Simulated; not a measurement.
Reactions of `FC1O[SiH2]1`.

Isolated molecules relaxed with PBE0-D4/def2-TZVP; ΔE leaves out vibrations. CCSD(T)/CBS adds triple-zeta CCSD(T) − MP2 to the extrapolated MP2 energy (def2 sets, frozen cores). This one scheme is used for every species. Functionals use def2-TZVPP. For Ge outer-core shells are correlated without core-valence functions, which leaves a few kJ/mol of doubt a bond. Scalar relativity is left out up to krypton. Each species was taken in one conformer, which may not be the lowest.

| reaction | ωB97M-V (eV) | CCSD(T)/CBS(def2) (eV) |
| --- | --- | --- |
| `FC1O[SiH2]1` + `FC(F)(Cl)C[SiH3]` → `F[C@H]1O[Si@H]1[SiH3]` + `CC(F)(F)Cl` | -0.13 | -0.18 |
| `FC1O[SiH2]1` + `CBO` → `CBOC1O[SiH2]1` + H–F | 0.05 | -0.07 |
| `FC1O[SiH2]1` + H₂S → `SC1O[SiH2]1` + H–F | -0.21 | -0.36 |
| `FC1O[SiH2]1` + `[SiH3]S[CH2][GeH3]` → `F[C@H]1O[Si@H]1[GeH3]` + `CS[SiH3]` | -0.39 | -0.37 |

Largest T1 diagnostic: 0.016, for `F[C@H]1O[Si@H]1[SiH3]`.

Wall times of runs on species here: PBE0-D4/def2-TZVP vibrational analysis (9 runs), 1.2 s to 3.5 min each. They ran on 2 to 4 threads of various Arm Neoverse and Intel Xeon processors (where recorded). Some shared hosts; development build.
